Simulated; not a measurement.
Reactions of `[CH3][In]([CH3])[F]`.

Calculated with an electronic-structure code (gas phase, PBE0-D4/def2-TZVP geometries, no zero-point term in ΔE). CCSD(T)/CBS is the MP2 limit (def2-TZVPP, def2-QZVPP) plus CCSD(T) − MP2 in def2-TZVPP, frozen cores. This one scheme is used for every species. DFT in def2-TZVPP. Elements past krypton have def2 core potentials. For In, Mg, Te outer-core shells are correlated without core-valence functions, which leaves a few kJ/mol of doubt a bond. Each species was taken in one conformer, which may not be the lowest. Close contacts that the SMILES don't draw, and that count in the energies: O···In 2.38 Å in `[CH3][In]([F])[O][Si](O)(O)O`.

```
                                                                              reaction  CCSD(T)/CBS(def2) (kcal/mol)
 `[CH3][In]([CH3])[F]` + `[OH][Mg][O][SiH3]` → `[CH3][In]([F])[SiH3]` + `C[O][Mg][OH]`                          43.3
  `[CH3][In]([CH3])[F]` + `C=CO[Si](O)(O)O` → `[CH3][In]([F])[O][Si](O)(O)O` + propene                             ?
                 `[CH3][In]([CH3])[F]` + `CC(C)C` → `[CH3][In]([CH3])[C](C)(C)C` + H–F                          30.1
      `[CH3][In]([CH3])[F]` + orthosilicic acid → `[CH3][In]([F])[O][Si](O)(O)O` + CH₄                             ?
            `[CH3][In]([CH3])[F]` + `CNCNC` → `C[NH][In]([CH3])[F]` + ethylmethylamine                             ?
             `[CH3][In]([CH3])[F]` + `CO[SiH2]OC` → `C[O][In]([CH3])[F]` + `CO[SiH2]C`                          15.9
          `[CH3][In]([CH3])[F]` + `C=N[SiH2]NC` → `C[NH][In]([CH3])[F]` + `C=N[SiH2]C`                           7.6
    `[CH3][In]([CH3])[F]` + `C[Si@H]1S[C@H]1F` → trimethylindium + `F[C@H]1S[Si@@H]1F`                          -2.1
`[CH3][In]([CH3])[F]` + `OB[SiH]1C[SiH2]1` → `[CH3][In]([OH])[F]` + `CB[SiH]1C[SiH2]1`                          12.9
                            `[CH3][In]([CH3])[F]` + H₂Te → `[CH3][In]([F])[TeH]` + CH₄                         -35.9
```

**Question.** Fill in the missing values. (Estimate.)

**Answer.** The calculation gave: `[CH3][In]([CH3])[F]` + `C=CO[Si](O)(O)O` → `[CH3][In]([F])[O][Si](O)(O)O` + propene: -32.4 kcal/mol; `[CH3][In]([CH3])[F]` + orthosilicic acid → `[CH3][In]([F])[O][Si](O)(O)O` + CH₄: -24.5 kcal/mol; `[CH3][In]([CH3])[F]` + `CNCNC` → `C[NH][In]([CH3])[F]` + ethylmethylamine: -8.9 kcal/mol.

Largest T1 diagnostic: 0.016, for `[CH3][In]([OH])[F]`.

Wall times of runs on species here (2 to 22 atoms): PBE0-D4/def2-TZVPP single point (28 runs), 0.15 to 10 s each on 2 to 4 threads, plus one NVIDIA H100 GPU for 3 of the runs; MP2/def2-QZVPP single point (23 runs), 5.5 to 55 s each on 2 to 4 threads, plus one NVIDIA H100 GPU for 4 of the runs; PBE0-D4/def2-TZVP relaxation (28 runs), 0.76 s to 4.5 min each on 2 to 4 threads, plus one NVIDIA H100 GPU for 4 of the runs; PBE0-D4/def2-TZVP vibrational analysis (21 runs), 1.2 s to 6 min each on 2 to 4 threads, plus one NVIDIA H100 GPU for 2 of the runs. They ran on various AMD EPYC, Arm Neoverse and Intel Xeon processors (where recorded). Some hosts and some GPUs were shared with other jobs. The program was a development build.
